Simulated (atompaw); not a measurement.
## Scattering properties, PAW (atompaw) potential for zirconium (Zr)

zirconium, PAW, made with atompaw 4.2.0.5 (PBE, scalar-relativistic). Core [Kr], reference 4d2 5s2 5p0. Waves: 5s (bound): rc 3.00 bohr; 5s channel at 2.5 Ry: rc 3.00 bohr; 5p (bound, empty): rc 3.00 bohr; 5p channel at 2.8 Ry: rc 3.00 bohr; 4d (bound): rc 3.00 bohr; 4d channel at 0.2 Ry: rc 3.00 bohr. Local part: bessel scheme, radius 2.55 bohr. Core correction: smooth core density matched at 2.30 bohr. Augmentation charge: besselshape compensation charge, radius 2.70 bohr; PAW radius 3.00 bohr; waves and projectors: custom rrkj gramschmidtortho.

The phase is arctan(r·u′/u) with u = r·R(r), unwrapped; energies in Ry, scanned from -2 to 5 Ry. A pole is an energy at which the radial function vanishes at the test radius. The pseudo phase is shifted by a multiple of π to meet the all-electron one at the reference energy, and phase errors are pseudo minus all-electron; the curves can meet again beyond the range given. Levels narrower than the energy grid can be missing from the lists of poles.

Question: For each channel, where are the poles, and over which energies does the pseudopotential scatter like the atom?

Answer:

| channel | radius (bohr) | reference energy (Ry) | poles, all-electron | poles, pseudo | unbroken range about the reference energy with phases within 0.05 rad | phase error 1 Ry above the reference energy (rad) |
| --- | --- | --- | --- | --- | --- | --- |
| s | 3.02 | -0.33 | 1.67 | 1.67 | below 4.2 | -0.001 |
| p | 3.02 | -0.11 | 2.66 | 2.66, 3.35 | -2.0 to 3.2 | -0.030 |
| d | 3.02 | -0.26 | 0.13, 4.54 | 0.13, 4.91 | below 1.9 | +0.000 |

Phases in the p channel:

| E (Ry) | all-electron | pseudo |
| --- | --- | --- |
| -2.00 | 1.382 | 1.330 |
| -1.52 | 1.315 | 1.294 |
| -1.04 | 1.246 | 1.236 |
| -0.56 | 1.133 | 1.129 |
| -0.08 | 0.872 | 0.872 |
| 0.40 | 0.026 | 0.001 |
| 0.88 | -0.998 | -1.028 |
| 1.36 | -1.325 | -1.341 |
| 1.84 | -1.457 | -1.466 |
| 2.32 | -1.532 | -1.535 |
| 2.80 | -1.585 | -1.585 |
| 3.28 | -1.629 | -4.496 |
| 3.76 | -1.675 | -4.778 |
| 4.24 | -1.730 | -4.813 |
| 4.72 | -1.815 | -4.849 |

Cost: the atompaw run behind this needed 7.3 s of wall time on one thread (processor not recorded).
